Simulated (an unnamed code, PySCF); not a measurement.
This PySCF input computes a CCSD(T)/cc-pVDZ energy:

```python
from pyscf import gto, scf, mp, cc as ccmod

mol = gto.M(
    atom='''
    B    -0.21756151   -0.02968215   -0.05443514
    H     0.43587359   -0.51872381    0.89116301
    H     0.65193396    0.66713454   -0.61898733
    ''',
    basis='cc-pvdz',
    charge=-1,
    spin=0,
    verbose=4,
)

mf = scf.RHF(mol)
mf.conv_tol = 1e-10
mf.max_cycle = 100
mf.kernel()
mp2 = mp.MP2(mf, frozen=1).run()
cc = ccmod.CCSD(mf, frozen=1)
cc.max_cycle = 100
cc.kernel()
et = cc.ccsd_t()
print(f'E(CCSD(T)) = {cc.e_tot + et:.9f}')
```

Problem. Write the same calculation for the unnamed code and say what it gives.

Solution. 
Unnamed-code input:
```yaml
crystal:
  periodic: [false, false, false]
  atoms:
    - {symbol: B, position_ang: [-0.21756151, -0.02968215, -0.05443514]}
    - {symbol: H, position_ang: [0.43587359, -0.51872381, 0.89116301]}
    - {symbol: H, position_ang: [0.65193396, 0.66713454, -0.61898733]}
basis:
  gaussian:
    orbitals: cc-pVDZ
total_charge: -1
magnetization: {spin_polarized: false}
correlation: {method: ccsd_t, electrons: outside_noble_gas}
```
It gives -25.81968 Eh, and PySCF -25.81968 Eh, a difference of 0.00 mEh, from the treatment of integrals.
